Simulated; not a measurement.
Other settings, tried on Ni(CO)4 (NiC4O4).

```yaml
crystal:
  periodic: [false, false, false]
  atoms:
    - {symbol: Ni, position_ang: [0.001472, -0.000114, 0.002227]}
    - {symbol: C, position_ang: [0.002464, -0.014797, 1.818176]}
    - {symbol: O, position_ang: [-0.003235, -0.020451, 2.972036]}
    - {symbol: C, position_ang: [1.711290, -0.001120, -0.607961]}
    - {symbol: O, position_ang: [2.796868, -0.003731, -0.999172]}
    - {symbol: C, position_ang: [-0.850491, 1.488989, -0.589287]}
    - {symbol: O, position_ang: [-1.391222, 2.434778, -0.969708]}
    - {symbol: C, position_ang: [-0.859825, -1.473989, -0.615362]}
    - {symbol: O, position_ang: [-1.407331, -2.409563, -1.010939]}
basis:
  gaussian: {orbitals: cc-pVTZ}
hamiltonian: {xc: {name: SVWN5}}
```

```sh
$ dft run in.yaml --threads 4 --pin off --events-out ev --progress --plain --max-ram 8704MiB
```

Shortened log:

```
Functional definition: SVWN5
1828 factors; their error is unknown
mean field evaluation 1: about -53213.7558 eV, gradient 7.8e1 eV
mean field evaluation 2: about -52831.3570 eV, gradient 5.3e2 eV
mean field evaluation 4: about -53220.3017 eV, gradient 4.0e1 eV
mean field evaluation 8: about -53220.4933 eV, gradient 4.8e1 eV
mean field -53222.48021438 eV, -1955.8900723856 hartree, gradient 1.2e-5 eV, S^2 0.000000; 0 other end points of the search recorded, 0 dependent functions left out
reference -53222.48025828 eV, -1955.8900739988 hartree; 42, 42 occupied and 266, 266 virtual orbitals, 1828 factors
Total energy: -53222.48025828 eV, -1955.8900739988 hartree
```

Hardware: 4 threads of AMD EPYC 9R45 on a shared host. Wall time 1.1 s.

The restricted singlet is unstable towards broken spin symmetry in Hartree–Fock (as tested in another run); at RKS SVWN5/cc-pVTZ this wasn't settled.
